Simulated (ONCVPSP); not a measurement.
## Pseudopotential generation for Tl (Z = 81): ONCV, PBE, scalar-relativistic.

ONCVPSP 4.0.1 was run on this input:

```
# ATOM AND REFERENCE CONFIGURATION
# atsym  z   nc   nv     iexc    psfile
  Tl 81.00   13    1        4      upf
#
#   n    l    f
    1    0    2.00
    2    0    2.00
    2    1    6.00
    3    0    2.00
    3    1    6.00
    3    2   10.00
    4    0    2.00
    4    1    6.00
    4    2   10.00
    4    3   14.00
    5    0    2.00
    5    1    6.00
    5    2   10.00
    6    0    1.00
#
# PSEUDOPOTENTIAL AND OPTIMIZATION
# lmax
    1
#
#   l,   rc,      ep,       ncon, nbas, qcut
    0    1.65    0.00    4    8    4.10
    1    1.35    0.03    3    6    5.90
#
# LOCAL POTENTIAL
# lloc, lpopt,  rc(5),   dvloc0
    4    5    1.00    0.00
#
# VANDERBILT-KLEINMAN-BYLANDER PROJECTORs
# l, nproj, debl
    0    2    0.70
    1    2    2.60
#
# MODEL CORE CHARGE
# icmod, fcfact, rcfact
    3    4.50    1.35
#
# LOG DERIVATIVE ANALYSIS
# epsh1, epsh2, depsh
   -2.00    5.00    0.02
#
# OUTPUT GRID
# rlmax, drl
    6.00    0.01
#
# TEST CONFIGURATIONS
# ncnf
    4
# nvcnf
#   n    l    f
    2
    6    0    2.00
    6    1    1.00
#
    1
    6    0    2.00
#
    2
    6    0    2.00
    6    1    0.50
#
    2
    6    0    0.00
    6    1    3.00
#
```

Command:

```bash
oncvpsp.x < Tl.dat > Tl.out
```

Resulting log (shortened: citation, most of the input echo, consistency checks and plot data are left out):

```
ONCVPSP  (Optimized Norm-Conservinng Vanderbilt PSeudopotential)
scalar-relativistic version 4.0.1

#   n    l    f        energy (Ha)
    1    0    2.00    -3.1478287E+03
    2    0    2.00    -5.6099584E+02
    2    1    6.00    -4.8249540E+02
    3    0    2.00    -1.3440599E+02
    3    1    6.00    -1.1181804E+02
    3    2   10.00    -8.8445883E+01
    4    0    2.00    -3.0510044E+01
    4    1    6.00    -2.3107767E+01
    4    2   10.00    -1.4439415E+01
    4    3   14.00    -4.8478557E+00
    5    0    2.00    -5.4716946E+00
    5    1    6.00    -3.4546333E+00
    5    2   10.00    -1.2185285E+00
    6    0    1.00    -9.3243611E-01

Reference configufation results
  iterations    22
  all-electron total energy (Ha)   -2.02449918D+04

Begin loop to  construct optimized pseudo wave functions
and semi-local pseudopoentials for all angular momenta

WARNING wellstate: negative energy specified for n= 7 l=  0
WARNING scattering state with energy  0.25000000
WARNING will be used for the first projector

   Wellstate for l =  0  n =  7
     eigenvalue =   0.2500
     asymptotic potential =   0.7500
     half-point radius =  3.0731

Calculating optimized projector #   1

 for l=   0

    Fraction of norm inside rc  0.184560
    Optimizing pswf for qcut=   4.11 a_B^-1,  ecut=   8.45 Ha

optimize: ERROR ps0norm > uunorm, code will stop
```

The run stopped because the continuity conditions at rc already need more norm inside rc than the all-electron wave has, so norm conservation cannot be met.

The run took about 0.21 s on one core of a shared server CPU.
